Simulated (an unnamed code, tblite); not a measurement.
Spin states of [Co(CNH)6]2+ (C6H6CoN6²⁺), formally d⁷, each relaxed with r2SCAN-D4/def2-SVP in the unnamed code. Electronic energies in the gas phase.

The xTB rows come from tblite. Correlated methods freeze 17 core orbitals; core or outer-core shells of Co are correlated, in sets that lack core-valence functions. The rows differ in basis, and correlated rows in double-zeta sets carry the largest basis error. Single mean-field runs in def2-TZVP are fitted with def2-universal-jkfit.

Doublet geometry:

```tsv
atom	x (Å)	y (Å)	z (Å)
Co1	0.0014	0.0000	-0.0010
C2	-0.1046	-1.5182	-1.1109
N3	-0.1688	-2.4546	-1.7956
H4	-0.2248	-3.2720	-2.3934
C5	0.1076	1.5193	1.1073
N6	0.1730	2.4570	1.7901
H7	0.2303	3.2755	2.3863
C8	-1.0204	-0.8862	1.3098
N9	-1.6504	-1.4331	2.1184
H10	-2.2003	-1.9107	2.8242
C11	1.0222	0.8863	-1.3127
N12	1.6516	1.4327	-2.1221
H13	2.2012	1.9098	-2.8284
C14	-1.8349	0.7860	-0.8985
N15	-2.8120	1.2048	-1.3713
H16	-3.6640	1.5701	-1.7844
C17	1.8342	-0.7859	0.8989
N18	2.8055	-1.2069	1.3815
H19	3.6533	-1.5737	1.8018
```

Quartet geometry (D3d within 0.1 Å):

Cartesian coordinates in Å:
```
Co -0.0006 0.0004 0.0001
C 1.2219 -0.3631 1.7236
N 1.8827 -0.5545 2.6605
H 2.4597 -0.7222 3.4782
C -1.2224 0.3636 -1.7238
N -1.8825 0.5550 -2.6613
H -2.4589 0.7227 -3.4795
C 0.4602 2.0826 0.2209
N 0.7167 3.2099 0.3419
H 0.9399 4.1942 0.4473
C -0.4609 -2.0819 -0.2211
N -0.7167 -3.2092 -0.3427
H -0.9393 -4.1936 -0.4485
C -1.6784 0.1414 1.3271
N -2.5862 0.2120 2.0495
H -3.3790 0.2743 2.6799
C 1.6779 -0.1415 -1.3264
N 2.5863 -0.2133 -2.0480
H 3.3797 -0.2768 -2.6776
```

Only these spin states were relaxed.

Second-order perturbation terms are unreliable where d shells bring near-degenerate states, and here MP2/def2-SVP lies more than 0.4 eV from the median of the functionals without such a term.

(1) Estimate which spin state lies lowest at each of these levels, and by how much: GFN1-xTB; HF/def2-SVP; HF/def2-TZVP; PBE-D4/def2-TZVP; BLYP-D4/def2-TZVP; PBE0-D4/def2-TZVP; ωB97X-V/def2-TZVP; ωB97M-V/def2-TZVP; RPA@PBE/def2-TZVP; MP2/def2-SVP; MP2/def2-TZVP; CCSD/def2-SVP.

Results:

(1) 
```
            level  quartet − doublet (kcal/mol)  lowest of these
         GFN1-xTB                          60.4          doublet
      HF/def2-SVP                         -69.5          quartet
     HF/def2-TZVP                         -68.9          quartet
 PBE-D4/def2-TZVP                          44.8          doublet
BLYP-D4/def2-TZVP                          38.3          doublet
PBE0-D4/def2-TZVP                          16.8          doublet
ωB97X-V/def2-TZVP                          14.2          doublet
ωB97M-V/def2-TZVP                          11.5          doublet
RPA@PBE/def2-TZVP                          14.1          doublet
     MP2/def2-SVP                           2.2          doublet
    MP2/def2-TZVP                          14.1          doublet
    CCSD/def2-SVP                          -3.6          quartet
```

Change of the quartet − doublet gap on mixing in exact exchange, in kcal/mol: PBE to PBE0 (25 % exact exchange) -28.0. The xTB methods have no term that favours high spin, so they put low spin too low.

Run times (inputs of 19 atoms), on AMD EPYC 7R13: PBE-D4/def2-TZVP single point in the unnamed code (2 runs), 3.1 to 3.8 s each on one NVIDIA H100 GPU, with 2 threads; PBE0-D4/def2-TZVP single point in the unnamed code (2 runs), 3.8 to 4.6 s each on one NVIDIA H100 GPU, with 2 threads; MP2/def2-TZVP single point in the unnamed code (2 runs), 4.2 to 4.5 s each on one NVIDIA H100 GPU, with 2 threads; wB97M-V/def2-TZVP single point in the unnamed code (2 runs), 7.5 s each on one NVIDIA H100 GPU, with 2 threads; r2SCAN-D4/def2-SVP relaxation in the unnamed code (2 runs), 21 to 22 s each on one NVIDIA H100 GPU, with 2 threads. The times give a sense of scale, and aren't a controlled comparison. The hosts and some GPUs were shared, so the times are rough. The unnamed code was a development build.
